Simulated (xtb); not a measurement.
xtb input (GFN1-xTB):

```bash
xtb mol.xyz --gfn 1 --sp --chrg 1 --uhf 0
```
mol.xyz:
```
2

Sr    -0.00000000    -0.00000000    -0.76713990
Cl     0.00000000     0.00000000     1.71478330
```

Output:

```
-----------------------------------------------------------
     |                   =====================                   |
     |                           x T B                           |
     |                   =====================                   |
     |                         S. Grimme                         |
     |          Mulliken Center for Theoretical Chemistry        |
     |                    University of Bonn                     |
      -----------------------------------------------------------

   xtb is free software: you can redistribute it and/or modify it under
   the terms of the GNU Lesser General Public License as published by
   the Free Software Foundation, either version 3 of the License, or
   (at your option) any later version.

   xtb is distributed in the hope that it will be useful,
   but WITHOUT ANY WARRANTY; without even the implied warranty of
   MERCHANTABILITY or FITNESS FOR A PARTICULAR PURPOSE.  See the
   GNU Lesser General Public License for more details.

   Cite this work as:
   * C. Bannwarth, E. Caldeweyher, S. Ehlert, A. Hansen, P. Pracht,
     J. Seibert, S. Spicher, S. Grimme, WIREs Comput. Mol. Sci., 2020, 11,
     e01493. DOI: 10.1002/wcms.1493

   for GFN2-xTB:
   * C. Bannwarth, S. Ehlert and S. Grimme., J. Chem. Theory Comput., 2019,
     15, 1652-1671. DOI: 10.1021/acs.jctc.8b01176
   for GFN1-xTB:
   * S. Grimme, C. Bannwarth, P. Shushkov, J. Chem. Theory Comput., 2017,
     13, 1989-2009. DOI: 10.1021/acs.jctc.7b00118
   for GFN0-xTB:
   * P. Pracht, E. Caldeweyher, S. Ehlert, S. Grimme, ChemRxiv, 2019, preprint.
     DOI: 10.26434/chemrxiv.8326202.v1
   for GFN-FF:
   * S. Spicher and S. Grimme, Angew. Chem. Int. Ed., 2020, 59, 15665-15673.
     DOI: 10.1002/anie.202004239

   for ALPB and GBSA implicit solvation:
   * S. Ehlert, M. Stahn, S. Spicher, S. Grimme, J. Chem. Theory Comput.,
     2021, 17, 4250-4261. DOI: 10.1021/acs.jctc.1c00471

   for ddCOSMO and CPCM-X implicit solvation:
   * M. Stahn, S. Ehlert, S. Grimme, J. Phys. Chem. A,
     2023, XX, XXXX-XXXX. DOI: 10.1021/acs.jpca.3c04382

   for DFT-D4:
   * E. Caldeweyher, C. Bannwarth and S. Grimme, J. Chem. Phys., 2017,
     147, 034112. DOI: 10.1063/1.4993215
   * E. Caldeweyher, S. Ehlert, A. Hansen, H. Neugebauer, S. Spicher,
     C. Bannwarth and S. Grimme, J. Chem. Phys., 2019, 150, 154122.
     DOI: 10.1063/1.5090222
   * E. Caldeweyher, J.-M. Mewes, S. Ehlert and S. Grimme, Phys. Chem. Chem. Phys.
     2020, 22, 8499-8512. DOI: 10.1039/D0CP00502A

   for sTDA-xTB:
   * S. Grimme and C. Bannwarth, J. Chem. Phys., 2016, 145, 054103.
     DOI: 10.1063/1.4959605

   in the mass-spec context:
   * V. Asgeirsson, C. Bauer and S. Grimme, Chem. Sci., 2017, 8, 4879.
     DOI: 10.1039/c7sc00601b
   * J. Koopman and S. Grimme, ACS Omega 2019, 4, 12, 15120-15133.
     DOI: 10.1021/acsomega.9b02011

   for metadynamics refer to:
   * S. Grimme, J. Chem. Theory Comput., 2019, 155, 2847-2862
     DOI: 10.1021/acs.jctc.9b00143

   for SPH calculations refer to:
   * S. Spicher and S. Grimme, J. Chem. Theory Comput., 2021, 17, 1701-1714
     DOI: 10.1021/acs.jctc.0c01306

   for ONIOM refer to:
   * C. Plett, A. Katbashev, S. Ehlert, S. Grimme, M. Bursch,
     Phys. Chem. Chem. Phys., 2023, 25, 17860-17868. DOI: 10.1039/D3CP02178E

   for DIPRO refer to:
   * J. Kohn, N. Gildemeister, S. Grimme, D. Fazzi, A. Hansen,
     J. Chem. Phys., 2023, just accepted.

   for PTB refer to:
   * S. Grimme, M. Mueller, A. Hansen, J. Chem. Phys., 2023, 158, 124111.
     DOI: 10.1063/5.0137838

   with help from (in alphabetical order)
   P. Atkinson, C. Bannwarth, F. Bohle, G. Brandenburg, E. Caldeweyher
   M. Checinski, S. Dohm, S. Ehlert, S. Ehrlich, I. Gerasimov, C. Hölzer
   A. Katbashev, J. Kohn, J. Koopman, C. Lavigne, S. Lehtola, F. März, M. Müller,
   F. Musil, H. Neugebauer, J. Pisarek, C. Plett, P. Pracht, F. Pultar,
   J. Seibert, P. Shushkov, S. Spicher, M. Stahn, M. Steiner, T. Strunk,
   J. Stückrath, T. Rose, and J. Unsleber

   ID    Z sym.   atoms
    1   38 Sr     1
    2   17 Cl     2

           -------------------------------------------------
          |                Calculation Setup                |
           -------------------------------------------------

           -------------------------------------------------
          |                 G F N 1 - x T B                 |
           -------------------------------------------------

        Reference                      10.1021/acs.jctc.7b00118
      * Hamiltonian:
        H0-scaling (s, p, d)           1.850000    2.250000    2.000000
        zeta-weighting                 0.000000
      * Dispersion:
        s8                             2.400000
        a1                             0.630000
        a2                             5.000000
        s9                             0.000000
      * Repulsion:
        kExp                           1.500000
        rExp                           1.000000
      * Coulomb:
        alpha                          2.000000
        third order                    atomic
        anisotropic                    false
      * Halogen bond correction:
        rad-scale                      1.300000
        damping                        0.440000

          ...................................................
          :                      SETUP                      :
          :.................................................:
          :  # basis functions                  20          :
          :  # atomic orbitals                  18          :
          :  # shells                            6          :
          :  # electrons                         8          :
          :  # halogen bonds                     0          :
          :  max. iterations                   250          :
          :  Hamiltonian                  GFN1-xTB          :
          :  restarted?                      false          :
          :  GBSA solvation                  false          :
          :  PC potential                    false          :
          :  electronic temp.          300.0000000     K    :
          :  accuracy                    1.0000000          :
          :  -> integral cutoff          0.2500000E+02      :
          :  -> integral neglect         0.1000000E-07      :
          :  -> SCF convergence          0.1000000E-05 Eh   :
          :  -> wf. convergence          0.2000000E-04 e    :
          :  Broyden damping             0.4000000          :
          :  net charge                          1          :
          :  unpaired electrons                  0          :
          ...................................................

 iter      E             dE          RMSdq      gap      omega  full diag
   1     -4.3305962 -0.433060E+01  0.640E+00    1.78       0.0  T
   2     -4.3954024 -0.648062E-01  0.694E+00    4.63       1.0  T
   3     -4.4440666 -0.486641E-01  0.400E+00    3.41       1.0  T
   4     -4.1529244  0.291142E+00  0.119E+01    1.50       1.0  T
   5     -4.4377753 -0.284851E+00  0.327E+00    3.58       1.0  T
   6     -4.4580958 -0.203205E-01  0.562E-01    2.85       1.0  T
   7     -4.4585877 -0.491878E-03  0.271E-01    2.79       1.0  T
   8     -4.4587090 -0.121317E-03  0.115E-01    2.76       1.0  T
   9     -4.4587353 -0.263153E-04  0.261E-03    2.74      27.1  T
  10     -4.4587353 -0.112752E-07  0.439E-04    2.74     160.9  T
  11     -4.4587353  0.755511E-10  0.583E-04    2.74     121.3  T
  12     -4.4587353 -0.652036E-09  0.274E-06    2.74   25785.6  T
  13     -4.4587353 -0.133227E-13  0.726E-08    2.74  100000.0  T

   *** convergence criteria satisfied after 13 iterations ***

         #    Occupation            Energy/Eh            Energy/eV
      -------------------------------------------------------------
         1        2.0000           -1.0408597             -28.3232
         2        2.0000           -0.6165510             -16.7772
         3        2.0000           -0.6088518             -16.5677
         4        2.0000           -0.6088518             -16.5677 (HOMO)
         5                         -0.5083150             -13.8320 (LUMO)
         6                         -0.3600256              -9.7968
         7                         -0.3600256              -9.7968
         8                         -0.3385003              -9.2111
         9                         -0.3385003              -9.2111
       ...                                ...                  ...
        18                         -0.0803734              -2.1871
      -------------------------------------------------------------
                  HL-Gap            0.1005368 Eh            2.7357 eV
             Fermi-level           -0.5585834 Eh          -15.1998 eV

 SCC (total)                   0 d,  0 h,  0 min,  0.004 sec
 SCC setup                      ...        0 min,  0.000 sec (  2.119%)
 Dispersion                     ...        0 min,  0.000 sec (  0.652%)
 classical contributions        ...        0 min,  0.000 sec (  4.904%)
 integral evaluation            ...        0 min,  0.001 sec ( 24.805%)
 iterations                     ...        0 min,  0.002 sec ( 42.024%)
 molecular gradient             ...        0 min,  0.001 sec ( 22.158%)
 printout                       ...        0 min,  0.000 sec (  2.639%)

         :::::::::::::::::::::::::::::::::::::::::::::::::::::
         ::                     SUMMARY                     ::
         :::::::::::::::::::::::::::::::::::::::::::::::::::::
         :: total energy              -4.451108469423 Eh    ::
         :: gradient norm              0.009945986041 Eh/a0 ::
         :: HOMO-LUMO gap              2.735745733785 eV    ::
         ::.................................................::
         :: SCC energy                -4.458735347915 Eh    ::
         :: -> electrostatic           0.131137700095 Eh    ::
         :: repulsion energy           0.008120932695 Eh    ::
         :: dispersion energy         -0.000494054202 Eh    ::
         :: halogen bond corr.         0.000000000000 Eh    ::
         :: add. restraining           0.000000000000 Eh    ::
         :: total charge               1.000000000000 e     ::
         :::::::::::::::::::::::::::::::::::::::::::::::::::::

           -------------------------------------------------
          |                Property Printout                |
           -------------------------------------------------

    * Orbital Energies and Occupations

         #    Occupation            Energy/Eh            Energy/eV
      -------------------------------------------------------------
         1        2.0000           -1.0408597             -28.3232
         2        2.0000           -0.6165510             -16.7772
         3        2.0000           -0.6088518             -16.5677
         4        2.0000           -0.6088518             -16.5677 (HOMO)
         5                         -0.5083150             -13.8320 (LUMO)
         6                         -0.3600256              -9.7968
         7                         -0.3600256              -9.7968
         8                         -0.3385003              -9.2111
         9                         -0.3385003              -9.2111
        10                         -0.3295059              -8.9663
        11                         -0.2904038              -7.9023
        12                         -0.2904038              -7.9023
        13                         -0.1753902              -4.7726
        14                         -0.1749317              -4.7601
        15                         -0.1749317              -4.7601
       ...                                ...                  ...
        18                         -0.0803734              -2.1871
      -------------------------------------------------------------
Note: The following floating-point exceptions are signalling: IEEE_DENORMAL
normal termination of xtb
                  HL-Gap            0.1005368 Eh            2.7357 eV
             Fermi-level           -0.5585834 Eh          -15.1998 eV

  Mulliken/CM5 charges         n(s)   n(p)   n(d)
     1Sr    1.14400  1.26890   0.409  0.057  0.390
     2Cl   -0.14400 -0.26890   1.922  5.223 -0.001

Wiberg/Mayer (AO) data.
largest (>0.10) Wiberg bond orders for each atom

 ---------------------------------------------------------------------------
     #   Z sym  total        # sym  WBO       # sym  WBO       # sym  WBO
 ---------------------------------------------------------------------------
     1  38 Sr   1.458 --     2 Cl   1.458
     2  17 Cl   1.458 --     1 Sr   1.458
 ---------------------------------------------------------------------------

Topologies differ in total number of bonds
Writing topology from bond orders to xtbtopo.mol

 dipole moment from electron density (au)
     X       Y       Z
  -0.0000  -0.0000  -3.5343  total (Debye):    8.983

           -------------------------------------------------
          | TOTAL ENERGY               -4.451108469423 Eh   |
          | GRADIENT NORM               0.009945986041 Eh/α |
          | HOMO-LUMO GAP               2.735745733785 eV   |
           -------------------------------------------------

------------------------------------------------------------------------
------------------------------------------------------------------------
 total:
 SCF:
```
